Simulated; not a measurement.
One composition, many first guesses: Cl2H4O2Si2, drawn as O[Si@H](Cl)[Si@H](O)Cl. Multiplicity 1 throughout.

Atoms are numbered as in this geometry, which each start damages in one way:

```xyz
10

O     -2.2297    -0.0127    -0.7631
Si    -1.0425    -0.0950     0.4739
Cl    -1.0202     1.7024     1.5480
Si     0.9679    -0.4372    -0.4386
O      2.1545    -0.5238     0.7986
Cl     1.4190     1.1429    -1.7365
H     -1.9652     0.7665    -1.3141
H     -1.3592    -1.2055     1.3838
H      0.9519    -1.7001    -1.1913
H      2.1234     0.3625     1.2393
```
Charge 0, spin multiplicity 1.

The numbers are results of PBE0/def2-TZVP, restricted, not measurements.

ΔE is the electronic energy of the final structure above the lowest one found. Bonds are judged by distance (1.2 times the sum of covalent radii, 1.32 for bridging hydrogen, 1.5 where pieces are held stiffly; atoms across a flat four-ring of two O, N, S or halogen bridges, and doubly bridged s-block atoms, are not joined). A few starts can't show that the lowest structure is among them.

```tsv
	start	first stationary point	final structure	point group	ΔE (kcal/mol)
A	positions of O1 and Cl6 exchanged	minimum	(withheld)	C1	(withheld)
B	H10 moved onto Si2	minimum	O[Si@H](Cl)O[SiH2]Cl	C1	0.0
C	all coordinates scaled by 0.85	minimum	same bonds	C2	30.8
D	bond Si2-Si4 stretched by 0.9 A	minimum	same bonds	C2	30.8
E	all coordinates scaled by 1.20	minimum	same bonds	C2	30.8
```

Task: Estimate the withheld entries.

Result: 
- A, ΔE (kcal/mol): 32.4
- A, final structure: O[SiH](O)[SiH](Cl)Cl
